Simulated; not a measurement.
Results of a calculation; reference values are marked as such.
Task: Coulomb parameter of the 3d shell of the zinc ion Zn2+ in the model configuration [Ar] 3d9 4p1, as a second difference U = [E(n + 1) + E(n - 1) - 2 E(n)] / (1)^2 with all orbitals relaxed. "Bare": the charge of the atom changes with n. "Screened": the 4p shell takes up the change at fixed total charge, which measures U(3d,3d) + U(4p,4p) - 2 U(3d,4p). Level of theory: scalar-relativistic Kohn-Sham, BLYP, spin-unpolarised, spherical densities, finite nucleus; Fermi nuclear charge, rms radius 3.9283 fm (a radial shooting solver on a logarithmic mesh with Libxc functionals). Estimate both.

Result: U(bare) = 19.519 eV, U(screened by 4p) = 6.635 eV, against the Slater integral F0(3d,3d) = 30.459 eV with frozen orbitals.

Timing: 5 timed runs behind this took 0.07 to 0.08 s of wall time each (median 0.07 s), on one thread (processor not recorded).
